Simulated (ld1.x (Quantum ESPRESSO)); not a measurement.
# Pseudopotential generation for La (Z = 57): PAW, PBE, scalar-relativistic.

La (Z = 57), PAW, made with ld1.x (Quantum ESPRESSO) 7.5 (PBE, scalar-relativistic). Core [Kr] 4d10, reference 4f0 5s2 5p6 5d1 6s1.5 6p0.5. Waves: 5s (bound): rcut 2.00, rcutus 2.20 bohr; 6s (bound): rcut 2.00, rcutus 2.20 bohr; 5p (bound): rcut 2.50, rcutus 2.70 bohr; 6p (bound): rcut 2.50, rcutus 2.70 bohr; 5d (bound): rcut 2.60, rcutus 2.90 bohr; 5d channel at 4.35 Ry: rcut 2.60, rcutus 2.90 bohr; 4f (bound, empty): rcut 0.90, rcutus 1.15 bohr; 4f channel at 1.55 Ry: rcut 0.90, rcutus 1.15 bohr. Local part: all-electron potential smoothed inside 1.65 bohr (lloc = -1). Core correction: a·sin(br)/r model core, default radius (ld1.x builds one for every PAW set, though the input has nlcc=.false.). Augmentation charge: BESSEL, radius 0.85 bohr.

All-electron outer shells of the reference configuration (PBE, scalar-relativistic, ld1.x):

| shell | level (eV) | outermost node (bohr) | outermost maximum (bohr) |
| --- | --- | --- | --- |
| 4p | -200.57 | 0.34 | 0.63 |
| 4d | -104.42 | 0.32 | 0.68 |
| 5s | -39.49 | 0.77 | 1.41 |
| 5p | -22.96 | 0.83 | 1.58 |
| 4f | -4.91 | – | 0.75 |
| 6s | -3.99 | 1.86 | 3.79 |
| 5d | -3.54 | 0.95 | 2.21 |
| 6p | -1.61 | 2.20 | 4.93 |

(1) Does the generator finish with these settings?

## Answers

(1) No. ld1.x (Quantum ESPRESSO) 7.5 stopped with "new_paw_hamiltonian: negative rho": the spherical valence density built from the smooth waves and the augmentation charge turned negative at some radius.

Time and hardware: the run behind this lasted 0.18 s of wall time on one thread (processor not recorded).
